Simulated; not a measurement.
Neutral calcium, configuration [Ar] 4s2.

Calculated with a radial shooting solver on a logarithmic mesh with Libxc functionals: Dirac Kohn-Sham, HCTH/407, spin-unpolarised, spherical densities, finite nucleus; Fermi nuclear charge, rms radius 3.4776 fm.

Energy parts (hartree):
part                       energy
total                  -680.69142
kinetic                 685.80013
electron-nucleus      -1617.12467
Hartree                 287.03680
exchange-correlation    -36.40368

Orbitals (lengths in bohr, moments of r in powers of bohr; r(max) is where P^2 peaks):
orbital  occ.  eigenvalue (hartree)   r(max)
1s1/2       2             -145.0466  0.05033
2s1/2       2             -15.29318   0.2999
2p1/2       2             -12.47534   0.2451
2p3/2       4             -12.33946   0.2471
3s1/2       2              -1.75732   0.9932
3p1/2       2              -1.06312    1.042
3p3/2       4              -1.04902    1.048
4s1/2       2              -0.13882    3.400

The highest occupied level is 4s1/2 at -3.778 eV. The density falls to 0.001 e/bohr^3 at r = 5.06 bohr. For comparison, the ionisation energy in NIST's Atomic Spectra Database is 6.113 eV (measured). In exact Kohn-Sham theory the highest level is minus the ionisation energy, but local and semilocal functionals leave it too shallow, through self-interaction and a potential that decays too fast; potentials with the right tail come closer. The electron density at the nucleus is 6140 e/bohr^3. Summed over all electrons, <r^2> = 54.00 bohr^2, which gives a Langevin (diamagnetic) susceptibility term of -42.8 x 10^-6 cm^3/mol.

Run time: the run behind this took 0.14 s (wall time) on one thread (processor not recorded).
